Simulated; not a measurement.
`B/N=C(/O)[SiH3]` → `BN=CO` + `[SiH2]`  (silylene formation by 1,1-elimination)

Computed with an electronic-structure code on PBE0-D4/def2-TZVP structures; ΔE is electronic, products minus reactants. CCSD(T)/CBS is the MP2 limit (def2-TZVPP, def2-QZVPP) plus CCSD(T) − MP2 in def2-TZVPP, frozen cores. This one scheme is used for every species. Functionals use def2-TZVPP. Each species was taken in one conformer, which may not be the lowest.

```json
{"level": "PBE-QIDH", "ΔE (eV)": "2.49"}
{"level": "HF/def2-SVP", "ΔE (eV)": "2.05"}
{"level": "MP2/def2-TZVPP", "ΔE (eV)": "2.49"}
{"level": "CCSD(T)/def2-TZVPP", "ΔE (eV)": "2.28"}
```

(1) What does CCSD(T)/CBS give? (Estimate.)

Largest T1 diagnostic among the species: 0.015.

Answers

(1) Computed: +2.36 eV. The listed levels differ from it by 0.13, -0.31, 0.13, -0.08 eV.

Leaving LDA and LC-ωPBE aside and taking each functional with its dispersion term where it has one, the values, not all of them listed here, spread over 0.30 eV, from BLYP-D4 to r2SCAN-D4. LDA lies +0.35 eV from PBE without D4. The D4 term adds +0.14 eV with B3LYP and +0.07 eV with PBE0; it sums over pairs of atoms, weighted by their polarisabilities, and B3LYP, whose exchange is more repulsive, gets the larger term.

B3LYP here is the variant with VWN-RPA as its local correlation; programs differ in this.

CCSD(T)/CBS has its own doubt, a few kJ/mol and more with outer-core shells, so smaller differences from it don't rank the levels.

Wall times of runs on species here (3 to 11 atoms): BLYP-D4/def2-TZVPP single point (3 runs), 0.25 to 3 s each; PBE0-D4/def2-TZVPP single point (3 runs), 0.25 to 3.5 s each; MP2/def2-QZVPP single point (2 runs), 22 to 26 s each; PBE0-D4/def2-TZVP vibrational analysis (3 runs), 0.9 s to 2.2 min each. They ran on 2 to 4 threads of Arm Neoverse N1 or Arm Neoverse V2 (where recorded). Some hosts were shared, and the program was a development build.
